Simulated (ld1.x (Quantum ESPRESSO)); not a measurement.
## Cutoff test, Sm (Z = 62), RRKJ

samarium, norm-conserving RRKJ (Kleinman–Bylander form), made with ld1.x (Quantum ESPRESSO) 7.5 (LDA (PZ), scalar-relativistic). Core [Kr] 4d10, reference 4f6 5s2 5p6 5d0 6s2 6p0. Waves: 5p (bound): rc 2.35 bohr; 5d (bound, empty): rc 3.95 bohr; 4f (bound): rc 1.35 bohr; 5s (bound): rc 2.10 bohr. Local part: the s channel. Core correction: none. rho0 = 0.001.

Occupied shells without a wave of their own: 6s. They enter only through the test configuration that unscreens the potential.

The pseudo-atom Hamiltonian at the reference potential is diagonalised in spherical Bessel functions j_l(qr) that vanish at 20 bohr, with q² up to the cutoff. All-electron valence levels (Ry): 5p -1.7139, 6p -0.0924, 5d -0.1349, 4f -0.1958, 5s -3.1888, 6s -0.2739.

Question: How do the lowest levels (Ry) of each channel move with the cutoff, and are there ghosts?

Answer:

```csv
cutoff (Ry),p #1,p #2,p #3,d #1,f #1,f #2,s #1,s #2,Σ f·Δε (mRy)
8,-1.6712,-0.0886,0.0500,-0.1322,0.0940,0.2000,-3.1003,-0.3108,2185.4
18,-1.7120,-0.0924,0.0486,-0.1349,0.0940,0.1998,-3.1830,-0.3152,1766.1
30,-1.7139,-0.0930,0.0484,-0.1349,0.0940,0.1998,-3.1856,-0.3167,1746.8
50,-1.7139,-0.0931,0.0484,-0.1349,0.0940,0.1996,-3.1887,-0.3170,1739.6
70,-1.7139,-0.0931,0.0484,-0.1349,0.0939,0.1986,-3.1888,-0.3170,1738.8
110,-1.7139,-0.0931,0.0484,-0.1349,-0.1880,0.0943,-3.1888,-0.3170,47.1
160,-1.7139,-0.0931,0.0484,-0.1349,-0.1954,0.0943,-3.1888,-0.3170,2.8
260,-1.7139,-0.0931,0.0484,-0.1349,-0.1959,0.0943,-3.1888,-0.3170,0.2
400,-1.7139,-0.0931,0.0484,-0.1349,-0.1959,0.0943,-3.1888,-0.3170,0.0
```

Result: no extra level below or beside the all-electron valence levels (p, d, f, s tested); 10 mRy is reached at 140 Ry and 1 mRy at 200 Ry.

The potential misses its own reference levels by up to 0.6 eV. 1 of 9 tests not solved or not reliable.

Cost: the calculation behind this needed 5.1 s (wall time) on one thread (processor not recorded).
